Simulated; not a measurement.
The numbers below are computed, except where a source is named.
All-electron atom: the radium ion Ra3+ in [Hg] 6p5. Code: a radial shooting solver on a logarithmic mesh with Libxc functionals. Model: Dirac Kohn-Sham, BLYP, spin-unpolarised, spherical densities, finite nucleus; open shells are shared between the two j in proportion to 2j + 1; Fermi nuclear charge, rms radius 5.7211 fm.

Normalised radial functions P(r) = r R(r) (large component), r in bohr:

r	5p1/2
0.0008907	0.0171
0.001029	0.0196
0.001198	0.0227
0.001383	0.0262
0.00161	0.0304
0.001859	0.0352
0.002165	0.0412
0.00252	0.0483
0.00291	0.0563
0.003388	0.0663
0.003913	0.0775
0.004555	0.0915
0.005261	0.1072
0.006124	0.1265
0.007073	0.1478
0.008234	0.1735
0.009585	0.2026
0.01107	0.2330
0.01289	0.2674
0.01488	0.3007
0.01733	0.3346
0.02001	0.3623
0.0233	0.3824
0.0269	0.3876
0.03132	0.3717
0.03646	0.3271
0.04211	0.2528
0.04902	0.1383
0.05661	-0.0015
0.06591	-0.1707
0.07612	-0.3314
0.08861	-0.4703
0.1023	-0.5382
0.1191	-0.5079
0.1387	-0.3527
0.1602	-0.0987
0.1865	0.2359
0.2153	0.5401
0.2507	0.7487
0.2895	0.7601
0.3371	0.5371
0.3893	0.1326
0.4532	-0.4006
0.5276	-0.9055
0.6093	-1.2401
0.7093	-1.3703
0.8191	-1.2831
0.9536	-1.0345
1.101	-0.7401
1.282	-0.4528
1.481	-0.2482
1.724	-0.1128
2.007	-0.0431
2.318	-0.0145
2.698	-0.0037
3.116	-0.0008
3.627	-0.0001
4.189	0.0000
4.877	0.0000
5.632	0.0000
6.557	0.0000

5p1/2: eigenvalue -212.45 eV, 3 radial nodes at r = 0.0565, 0.168, 0.405 bohr, <r> = 0.768 bohr, 90 % of the charge inside 1.10 bohr.

Run time: the run behind this took 0.15 s (wall time) on one thread (processor not recorded).
